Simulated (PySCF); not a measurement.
Al(All)(Me)(NMe2), SMILES C=C[CH2][Al]([CH3])[N](C)C (C6H14AlN), singlet (GFN2-xTB optimised geometry):

```
22

Al    -0.264     0.140     0.000
C      1.760     0.140     0.000
C      2.257     1.517    -0.246
C      2.630     2.373     0.694
H      2.143    -0.542    -0.769
H      2.125    -0.225     0.968
H      2.287     1.826    -1.285
H      2.613     2.106     1.739
H      2.970     3.367     0.460
C     -1.347     1.809     0.000
H     -0.695     2.687     0.039
H     -2.027     1.876     0.855
H     -1.967     1.910    -0.896
N     -1.064    -1.478     0.007
C     -0.376    -2.753     0.072
C     -2.503    -1.642    -0.048
H     -0.678    -3.322     0.960
H     -0.592    -3.367    -0.811
H      0.699    -2.576     0.121
H     -2.806    -2.213    -0.935
H     -2.879    -2.171     0.837
H     -2.970    -0.658    -0.090
```

Method: B3LYP/def2-SVP (PySCF 2.14.0).

### Question
What are the frontier orbital energies and the dipole moment?

### Answer
HOMO-2 -7.84 eV, HOMO-1 -6.14 eV, HOMO -5.92 eV, LUMO -0.26 eV, LUMO+1 0.31 eV; dipole moment 1.25 D.

On the same geometry PBE/def2-SVP (PySCF) gives HOMO-2 -6.78 eV, HOMO-1 -5.25 eV, HOMO -4.91 eV, LUMO -0.86 eV, LUMO+1 -0.29 eV; dipole moment 1.36 D.

Meta-Löwdin charges at B3LYP/def2-SVP: Al1 0.79, C2 -0.45, C3 -0.06, C4 -0.27, H5 0.10, H6 0.10, H7 0.09, H8 0.09, H9 0.10, C10 -0.58, H11 0.11, H12 0.11, H13 0.11, N14 -0.41, C15 -0.17, C16 -0.17, H17 0.08, H18 0.08, H19 0.09, H20 0.08, H21 0.08, H22 0.09.
